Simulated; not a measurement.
Input file:

```yaml
crystal:
  periodic: [false, false, false]
  atoms:
    - { symbol: C, position_ang: [0.0966, 0.7347, 0.0077] }
    - { symbol: B, position_ang: [0.0661, -0.8046, 0.1233] }
    - { symbol: F, position_ang: [0.33836, -1.57767, -1.0312] }
    - { symbol: I, position_ang: [-0.44995, -1.81282, 1.94843] }
    - { symbol: H, position_ang: [-0.7126, 1.0819, -0.7656] }
    - { symbol: H, position_ang: [-0.1981, 1.2421, 0.9798] }
    - { symbol: H, position_ang: [1.0729, 1.139, -0.3278] }
basis:
  gaussian: { orbitals: def2-SVP }
hamiltonian:
  xc: b3lyp
  dispersion: d4
relax:
  f_tol: 0.015
  max_steps: 40
```

Command:

```bash
$ dft run input.yaml --threads 1 --pin off --max-ram 2048MiB --backend cpu --events-out ev --progress --plain --runs-dir out
```

Hardware: 1 thread of Arm Neoverse V1 (shared host).

**Question.** Roughly how long does this run take, and how much memory?

**Answer.** 33 s, with a peak of 0.17 GiB, for 7 ionic steps.
